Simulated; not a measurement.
P, 15 electrons, occupied as [Ne] 3s2 3p3. Calculated with a radial shooting solver on a logarithmic mesh with Libxc functionals: scalar-relativistic Kohn-Sham, TASK exchange with Perdew-Wang LDA correlation, spin-polarised, spherical densities, finite nucleus; open shells are filled with parallel spins first; meta-GGA in the generalised Kohn-Sham scheme; Fermi nuclear charge, rms radius 3.1889 fm.

X-ray form factor f0, the Fourier transform of the density (f0(0) = 15):

| sin(theta)/lambda (1/angstrom) | f0 (electrons) |
|---|---|
| 0.05 | 14.478 |
| 0.1 | 13.185 |
| 0.15 | 11.669 |
| 0.2 | 10.337 |
| 0.25 | 9.322 |
| 0.3 | 8.578 |
| 0.4 | 7.534 |
| 0.5 | 6.674 |
| 0.6 | 5.835 |
| 0.8 | 4.289 |
| 1 | 3.126 |
| 1.25 | 2.230 |
| 1.5 | 1.751 |
| 2 | 1.332 |

Run time: the run behind this took 0.38 s on one thread (processor not recorded).
